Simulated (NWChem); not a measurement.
# AlH5O4; SMILES of its parts O.[OH][Al]([OH])[OH]

```xyz
10

Al     0.0549     0.2223     0.1335
O      1.3364    -0.7592     0.7637
H      1.8170    -0.5971     1.5749
O     -1.5375    -0.0167     0.7657
H     -2.1309     0.7130     0.9463
O      0.3474     1.7692    -0.5402
H      1.2050     2.0431    -0.8661
O     -0.2476    -1.2088    -1.1970
H     -1.1468    -1.4518    -0.9148
H      0.3529    -1.8723    -0.8131
```
Atoms are numbered in this order, from 1.

Computed with NWChem. Pople sets run with spherical d functions. All runs use the structure optimised with PBE0/def2-SVP. Vertical excitations in the gas phase; the lowest state need not have the same character in each row.

```
level                   lowest excitation, singlet (eV)  oscillator strength of that lowest state  lowest state with f > 0.02, singlet (eV)  orbital gap (eV)
----------------------  -------------------------------  ----------------------------------------  ----------------------------------------  ----------------
PBE/6-31+G*, TDA                                   5.29                                     0.009                                      5.59              5.23
B3LYP/6-31+G*, TDA                                 6.15                                     0.015                                      6.48              7.09
PBE0/6-31+G*, TDA                                  6.47                                     0.017                                      6.80              7.68
BHandHLYP/6-31+G*, TDA                             7.27                                     0.022                                      7.27              9.82
```
